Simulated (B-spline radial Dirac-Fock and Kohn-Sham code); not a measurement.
Level of theory: multi-electron Dirac-Fock with separately optimised hole states, Breit and Lamb-shift corrections added in first order; a radial B-spline solver. Free neutral atoms.

Problem. Order these X-ray lines by photon energy, lowest first.
A. Th Lβ15
B. Ru Kβ3
C. Pu Lγ3
D. Pu Lγ2
E. Sn Kβ3
F. No Lβ7

Solution. A (15581.1 eV), F (21356.5 eV), B (21630.9 eV), D (21721.3 eV), C (21982.8 eV), E (28439.5 eV).

Values without a named source are computed, but for edge energies of neutral atoms, which are taken from tables.
